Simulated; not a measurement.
A set of 12 reactions (redistribution), with CCSD(T)/CBS values in kJ/mol:

| reaction | ΔE |
| --- | --- |
| `C/N=C\[SiH2]S` + `[SiH3][O][GeH3]` → `[SiH3]O[SiH2]S` + `C/N=[CH]\[GeH3]` | -77.1 |
| `[O]=[W](=[O])([OH])[F]` + `[Li][N](C)C` → `C[N](C)[W](=[O])(=[O])[F]` + `[Li][OH]` | -101.5 |
| `[SiH3][O][Cd][O][SiH3]` + `COB(F)Cl` → `[SiH3][O][Cd][Cl]` + `COB(F)O[SiH3]` | -143.7 |
| `FCBCl` + `N[SiH](F)CO` → `OCBCl` + `N[SiH](F)CF` | -2.2 |
| `FCBCl` + `CN[Si](F)(F)OC` → `FBCF` + `CN[Si](F)(Cl)OC` | 7.7 |
| `C#CCBCC` + `F[SiH](Cl)[GeH3]` → `CC[BH][GeH3]` + `C#CC[SiH](F)Cl` | 13.9 |
| `[NH2][AlH][SiH2][SiH2]Cl` + `CB[SiH]([SiH3])Cl` → `[NH2][AlH][SiH]([SiH3])Cl` + `CB[SiH2][SiH2]Cl` | 12.4 |
| `[F][Hf]([F])([Cl])[Cl]` + `CC(=N)[SiH3]` → `[CH3][Hf]([F])([F])[Cl]` + `N=C([SiH3])Cl` | 193.2 |
| `C[O][GeH]([OH])[F]` + `[O]=[Mo](=[O])([OH])[F]` → `C[O][GeH]([OH])[OH]` + `[O]=[Mo](=[O])([F])[F]` | 12.0 |
| `C[Si](N)(N)[SiH3]` + `CC1B[SiH2]1` → `[SiH3]C1B[SiH2]1` + `C[Si](C)(N)N` | -81.5 |
| `N[SiH](N)[GeH3]` + `C=C[Se]C=N` → `C=C[Se][GeH3]` + `N=C[SiH](N)N` | -67.1 |
| `[OH][Nb]([F])(=[S])[Cl]` + `[CH3][Al-]1([F])[O]C(C(F)(F)F)=CC(C(F)(F)F)=[O+]1` → `[CH3][Nb]([OH])([F])=[S]` + `FC(F)(F)C1=CC(C(F)(F)F)=[O+][Al-]([F])([Cl])[O]1` | 10.7 |

Isolated molecules relaxed with PBE0-D4/def2-TZVP; ΔE leaves out vibrations. CCSD(T)/CBS adds triple-zeta CCSD(T) − MP2 to the extrapolated MP2 energy (def2 sets, frozen cores). Double bonds are as drawn, so ΔE can hold a change between cis and trans. DFT in def2-TZVPP. B3LYP here is the variant with VWN-RPA as its local correlation; programs differ in this. def2 core potentials past Kr. For Cd, Ge, Hf, Li, Mo, Nb, Se, W outer-core shells are correlated without core-valence functions, which leaves a few kJ/mol of doubt a bond. Scalar relativity is left out up to krypton. One conformer a species, not always the lowest.

**Question.** Give the mean, mean absolute and largest difference (level minus CCSD(T)/CBS, kJ/mol) for: r2SCAN-D4, PBE0-D4, B3LYP-D4, ωB97X-V, B2PLYP, PBE, r2SCAN, PBE0, MP2/def2-TZVPP, SCS-MP2/def2-TZVPP, CCSD/def2-TZVPP, MP2/def2-QZVPP, SCS-MP2/def2-QZVPP, CCSD/CBS(def2). (Estimate.)

**Answer.** The program gave:
```
             level  mean  mean absolute  largest
         r2SCAN-D4   4.0            5.7     16.3
           PBE0-D4   4.1            5.5     14.1
          B3LYP-D4   2.9            4.5     10.5
           ωB97X-V   2.1            3.1     13.5
            B2PLYP   3.4            3.7     10.8
               PBE   7.6           11.7     25.9
            r2SCAN   4.2            5.9     17.7
              PBE0   4.8            6.0     19.6
    MP2/def2-TZVPP   1.8            3.4     12.6
SCS-MP2/def2-TZVPP   1.7            3.1     10.0
   CCSD/def2-TZVPP   0.8            2.2      8.2
    MP2/def2-QZVPP   0.7            3.2     10.5
SCS-MP2/def2-QZVPP   0.7            2.5      6.1
    CCSD/CBS(def2)  -1.2            2.5     -6.3
```

The largest T1 diagnostic in the set is 0.025, for `[O]=[Mo](=[O])([OH])[F]` (customary mark 0.02).

CCSD(T)/CBS is a level of theory with its own doubt, and the functionals carry their triple-zeta basis error, so these figures describe this set and don't rank the functionals.

Wall times of runs on species here (3 to 20 atoms): PBE0-D4/def2-TZVPP single point (47 runs), 0.51 to 16 s each on 2 to 11 threads, plus one NVIDIA H100 GPU for 7 of the runs; B3LYP-D4/def2-TZVPP single point (47 runs), 0.71 to 26 s each on 2 to 11 threads, plus one NVIDIA H100 GPU for 7 of the runs; r2SCAN-D4/def2-TZVPP single point (47 runs), 1.4 to 16 s each on 2 to 11 threads, plus one NVIDIA H100 GPU for 7 of the runs; MP2/def2-QZVPP single point (46 runs), 2.3 to 96 s each on 2 to 11 threads, plus one NVIDIA H100 GPU for 9 of the runs; PBE0-D4/def2-TZVP relaxation (47 runs), 2.3 s to 3.4 min each on 2 to 11 threads, plus one NVIDIA H100 GPU for 9 of the runs; CCSD(T)/def2-TZVPP single point (47 runs), 0.75 s to 20 min each on 2 to 11 threads, plus one NVIDIA H100 GPU for 9 of the runs. They ran on various AMD EPYC, Arm Neoverse and Intel Xeon processors (where recorded). Some hosts and some GPUs were shared, so the times are rough. The program was a development build.
